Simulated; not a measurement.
Final energies of TiS in kcal/mol relative to the state "triplet", each level at its own relaxed geometry (unnamed code in def2-TZVP; open shells unrestricted; singlets unrestricted at PBE, unrestricted at r2SCAN, unrestricted at B3LYP (VWN5), unrestricted at PBE0). An optimiser finds the nearest stationary point, so a lower structure may exist.

A dagger marks a broken-symmetry M_S = 0 solution, which mixes the singlet with higher spin states; where it is the zero, the whole column rests on it.

The multiplicity alone is fixed; the levels may sit in different spatial states of the open shells. CCSD(T) was run as well and is left out as doubtful (T1 = 0.070).

The structure taken as zero, at PBE0/def2-TZVP:

```xyz
2

Ti     0.0038    -0.0478    -1.0321
S     -0.0038     0.0478     1.0321
```
Charge 0, spin multiplicity 3.

```json
[
 {"state": "quintet", "ends at PBE0 as": "bonds of the start (C∞v)", "PBE": "49.5", "r2SCAN": "42.6", "B3LYP (VWN5)": "39.7", "PBE0": "…"},
 {"state": "singlet", "ends at PBE0 as": "bonds of the start (C∞v)", "PBE": "6.7†", "r2SCAN": "10.2†", "B3LYP (VWN5)": "8.6†", "PBE0": "10.3†"},
 {"state": "triplet", "ends at PBE0 as": "bonds of the start (C∞v)", "PBE": "0.0", "r2SCAN": "0.0", "B3LYP (VWN5)": "0.0", "PBE0": "0.0"}
]
```

Task: Estimate the withheld PBE0 energies.

Result: 
- quintet, PBE0: 38.3

singlet at PBE0: With <S²> = 0.98, this M_S = 0 solution mixes singlet and triplet and is not a pure singlet.
